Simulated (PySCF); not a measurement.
**Fm⁶⁸⁺: ionisation energy**

Fm⁶⁸⁺ [Ar] 3d10 4s2 4p2 [4p1/2^2, M_J = 0] → Fm⁶⁹⁺ [Ar] 3d10 4s2 4p1 [4p1/2^1, M_J = 1/2], as a difference of total energies. Calculation: PySCF 2.14, in an uncontracted even-tempered set (15 s from 14 bohr⁻², ratio 2.8; 14 p from 18 bohr⁻², ratio 2.8; 8 d from 31 bohr⁻², ratio 2.8; 4 f from 71 bohr⁻², ratio 3); the two-component X2C-1e Hamiltonian. Correlated levels: [Ne] frozen; the 66 highest virtual spinors dropped. "Screened" scales the spin-orbit matrix elements by Boettger's factors to mimic the two-electron term; Breit and QED terms are absent.

| method | ionisation energy (eV) |
| --- | --- |
| GHF (spin-free) | 5053.0 |
| GMP2 (spin-free) | 5054.1 |
| GHF (screened spin-orbit) | 5405.4 |
| GMP2 (screened spin-orbit) | 5406.9 |

Breit and QED terms and the two-electron picture change are absent.

The spin-free rows relax to the high-spin LS determinant and lack the spin-orbit shift.

The labels give the starting determinants; with spin-orbit coupling the two ends relaxed to ⟨J²⟩ = 0.00, ⟨L²⟩ = 1.49, ⟨S²⟩ = 1.49 and ⟨J²⟩ = 0.75, ⟨L²⟩ = 2.21, ⟨S²⟩ = 0.96.

For comparison: 5420 ± 50 eV (theoretical estimate listed by NIST; NIST Atomic Spectra Database, ionization energies).
